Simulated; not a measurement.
Calculated with an electronic-structure code (gas phase, PBE0-D4/def2-TZVP geometries, no zero-point term in ΔE). CBS: MP2 limit from def2 TZ/QZ plus the TZ coupled-cluster correction, frozen cores. This one scheme is used for every species. DFT in def2-TZVPP. B3LYP here is the variant with VWN-RPA as its local correlation; programs differ in this. Each species was taken in one conformer, which may not be the lowest. Close contacts that the SMILES don't draw, and that count in the energies: S···Al 2.50 Å in `C[Si](O)([AlH2])S`.

Reaction (redistribution): `C[Si](O)(S)BF` + `[F][AlH2]` → `C[Si](O)([AlH2])S` + `FBF`

`C[Si](O)(S)BF`:

```xyz
12

C     0.463    1.302    1.023
Si   -0.245    0.019   -0.127
O    -1.248    0.663   -1.265
S    -1.281   -1.345    1.183
B     1.137   -1.135   -1.055
F     0.830   -1.785   -2.166
H     1.171    0.849    1.721
H    -0.323    1.789    1.605
H     0.990    2.072    0.454
H    -2.055    1.081   -0.961
H    -1.671   -2.166    0.192
H     2.233   -1.344   -0.603
```

`[F][AlH2]`:

Cartesian coordinates in Å:
```
F 0.767 1.384 0.197
Al -0.026 -0.048 -0.007
H -0.985 -0.506 1.157
H 0.244 -0.830 -1.347
```

`C[Si](O)([AlH2])S`:

```xyz
12

C    -0.770   -1.818    0.121
Si   -0.135   -0.107    0.471
O    -1.203    0.570    1.533
Al    1.823    0.946   -0.426
S    -0.377    0.952   -1.603
H    -0.583   -2.467    0.980
H    -1.845   -1.796   -0.072
H    -0.262   -2.246   -0.746
H    -0.893    1.344    2.007
H     2.102    2.442    0.030
H     2.835    0.045   -1.249
H    -0.693    2.134   -1.048
```

`FBF`:

```xyz
4

F    -0.999   -0.417   -0.707
B     0.032    0.016   -0.018
F    -0.015   -0.080    1.290
H     0.982    0.482   -0.565
```

```json
{"species": "`C[Si](O)(S)BF`", "B3LYP energy (Eh)": "-929.62397"}
{"species": "`[F][AlH2]`", "B3LYP energy (Eh)": "-343.61239"}
{"species": "`C[Si](O)([AlH2])S`", "B3LYP energy (Eh)": "-1047.88069"}
{"species": "`FBF`", "B3LYP energy (Eh)": "-225.35702"}
```

Task: Work out ΔE.

Result: ΔE = (-1047.88069) + (-225.35702) − (-929.62397) − (-343.61239) = -0.00135 Eh = -0.8 kcal/mol. CCSD(T)/CBS gives -1.2 kcal/mol.

Largest T1 diagnostic among the species: 0.013.

The D4 term adds −0.8 kcal/mol with B3LYP and −0.4 kcal/mol with PBE0; it sums over pairs of atoms, weighted by their polarisabilities, and B3LYP, whose exchange is more repulsive, gets the larger term. In def2-TZVPP, CCSD(T) changes the Hartree–Fock value by −5.0 kcal/mol (the triples alone add −1.2 kcal/mol) and MP2 changes it by −4.3 kcal/mol.

Wall times of runs on species here (4 to 12 atoms): PBE0-D4/def2-TZVPP single point (4 runs), 0.3 to 4.8 s each on 2 to 4 threads, plus one NVIDIA H100 GPU for one of the runs; CCSD(T)/def2-TZVPP single point (4 runs), 0.6 s to 3.9 min each on 2 to 4 threads, plus one NVIDIA H100 GPU for one of the runs; PBE0-D4/def2-TZVP vibrational analysis (3 runs), 3 s to 3.7 min each on 2 to 4 threads; PBE0-D4/def2-TZVP relaxation (4 runs), 1.4 to 53 s each on 2 to 4 threads, plus one NVIDIA H100 GPU for one of the runs. They ran on AMD EPYC 7R13 or Arm Neoverse V2 (where recorded). Some hosts and some GPUs were shared with other jobs. The program was a development build.
